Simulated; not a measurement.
`F[CH2][GeH2][SH]` + `C[SiH2]BN` → `C[SiH2][GeH2][SH]` + `NBCF`  (redistribution)

Program: an electronic-structure code. Geometries: PBE0-D4/def2-TZVP. ΔE: electronic, gas phase. CCSD(T)/CBS adds triple-zeta CCSD(T) − MP2 to the extrapolated MP2 energy (def2 sets, frozen cores). Functionals use def2-TZVPP. B3LYP here is the variant with VWN-RPA as its local correlation; programs differ in this. For Ge outer-core shells are correlated without core-valence functions, which leaves a few kJ/mol of doubt a bond. Scalar relativity is left out up to krypton. One conformer a species, not always the lowest.

```
             level  ΔE (kcal/mol)
           ωB97X-V          -17.2
             B3LYP          -17.6
CCSD(T)/def2-TZVPP          -16.8
     MP2/CBS(def2)          -18.2
```

(1) What does CCSD(T)/CBS give? (Estimate.)

Largest T1 diagnostic among the species: 0.012.

Answers

(1) The program gave: -17.6 kcal/mol. The listed levels differ from it by 0.4, 0.0, 0.8, -0.6 kcal/mol.

CCSD(T)/CBS has its own doubt, a few kJ/mol and more with outer-core shells, so smaller differences from it don't rank the levels.

Wall times of runs on species here (9 to 12 atoms): PBE0-D4/def2-TZVPP single point (4 runs), 2.1 to 5.5 s each; CCSD(T)/def2-TZVPP single point (4 runs), 70 s to 10 min each. They ran on 2 to 4 threads of Arm Neoverse V1 or Arm Neoverse V2. The hosts were shared, and the program was a development build.
